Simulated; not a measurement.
Results of a calculation; reference values are marked as such.
Initial-state core-level shifts of the einsteinium ion Es2+ when its valence configuration changes from [Rn] 5f11. Level of theory: scalar-relativistic Kohn-Sham, r2SCAN, spin-unpolarised, spherical densities, finite nucleus; meta-GGA in the generalised Kohn-Sham scheme; Fermi nuclear charge, rms radius 5.85 fm (estimated from 0.836 A^(1/3) + 0.57 fm) (a radial shooting solver on a logarithmic mesh with Libxc functionals). Shifts are changes of the shell-averaged eigenvalues in eV (positive: less bound); the change of the density at the nucleus, which sets a Mossbauer isomer shift, is in e/bohr^3, on a base of 1.255e+07.

valence               1s       3d       4s       6s  density at nucleus
5f9 7s2          -14.968  -16.239  -16.157  -11.612               +1304
5f10 6d1          -5.496   -6.038   -6.024   -3.922                +151
5f10.5 6d0.5      -2.713   -2.973   -2.968   -1.967                 +73
5f10 7s1          -7.196   -7.779   -7.754   -5.739                +584
5f10 7p1          -8.839   -9.397   -9.374   -7.397                +172
5f9 7p2          -18.179  -19.409  -19.328  -14.794                +378
5f10.5 7p0.5      -4.359   -4.623   -4.615   -3.699                 +83
5f10.5 7s0.5      -3.526   -3.805   -3.796   -2.847                +281
5f9.5 7s0.5 7p1  -12.659  -13.551  -13.504  -10.307                +487

Cost: 10 timed runs behind this needed 0.14 to 0.16 s of wall time each (median 0.15 s), on one thread (processor not recorded).
